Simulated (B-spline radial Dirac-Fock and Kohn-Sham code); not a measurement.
Subshell cross sections of At⁴⁺, photon energy 3090 eV

System: astatine as At⁴⁺ in the configuration [Xe] 4f14 5d10 6s2 6p1.

Input file task.json (cfg lists n, l and occupation; rrms is the nuclear radius in fm):

```json
{"items": [{
  "Z": 85,
  "q": 4,
  "cfg": [[1, 0, 2], [2, 0, 2], [2, 1, 6], [3, 0, 2], [3, 1, 6], [3, 2, 10], [4, 0, 2], [4, 1, 6], [4, 2, 10], [4, 3, 14], [5, 0, 2], [5, 1, 6], [5, 2, 10], [6, 0, 2], [6, 1, 1]],
  "A": 210,
  "rrms": 5.5391,
  "do": ["binding", "quiet", "photo", "scan"],
  "hv": [33.2, 44.5, 47.8, 50.1, 50.3, 74.5, 115.0, 157.0, 192.0, 251.0, 419.0, 558.0, 3090.0, 5190.0, 7180.0, 11600.0, 16300.0, 23300.0, 28100.0, 28600.0, 38100.0, 46700.0, 127000.0, 154000.0]
}]}
```

Launch: `python xray_run.py task.json out`

Method: Dirac-Hartree-Slater photoionisation with all multipoles and Dirac-Fock thresholds. Computed with a radial finite-basis atomic code. The asymmetry parameter β is from the dipole term alone. Kinetic energies are from the vacuum level. Open shells are spread statistically over j, without multiplet splitting.

| subshell | electrons | binding (eV) | kinetic (eV) | σ (kb) | β |
| --- | --- | --- | --- | --- | --- |
| 3d3/2 | 4 | 2955.9 | 134.1 | 218 | 0.36 |
| 3d5/2 | 6 | 2834.8 | 255.2 | 308 | 0.58 |
| 4s | 2 | 1098.0 | 1992.0 | 10.3 | 1.84 |
| 4p1/2 | 2 | 957.8 | 2132.2 | 12.8 | 1.63 |
| 4p3/2 | 4 | 810.6 | 2279.4 | 30.4 | 1.62 |
| 4d3/2 | 4 | 583.6 | 2506.4 | 34.0 | 1.34 |
| 4d5/2 | 6 | 556.2 | 2533.8 | 47.4 | 1.35 |
| 4f5/2 | 6 | 258.1 | 2831.9 | 17.0 | 1.06 |
| 4f7/2 | 8 | 251.8 | 2838.2 | 21.3 | 1.04 |
| 5s | 2 | 250.7 | 2839.3 | 2.60 | 1.86 |
| 5p1/2 | 2 | 198.6 | 2891.4 | 2.90 | 1.71 |
| 5p3/2 | 4 | 168.9 | 2921.1 | 6.34 | 1.69 |
| 5d3/2 | 4 | 91.81 | 2998.2 | 5.03 | 1.41 |
| 5d5/2 | 6 | 87.86 | 3002.1 | 6.88 | 1.40 |
| 6s | 2 | 61.36 | 3028.6 | 0.496 | 1.86 |
| 6p1/2 | 0.33 | 49.82 | 3040.2 | 0.0791 | 1.72 |
| 6p3/2 | 0.67 | 45.28 | 3044.7 | 0.170 | 1.70 |

Branching ratios of the spin-orbit partners (statistical value in brackets): 3d 1.41 (1.50), 4p 2.37 (2.00), 4d 1.39 (1.50), 4f 1.25 (1.33), 5p 2.19 (2.00), 5d 1.37 (1.50), 6p 2.15 (2.00).

Run: 7.8 s of CPU time on 1 thread of Neoverse-V1 (shared host), peak memory 0.46 GiB.
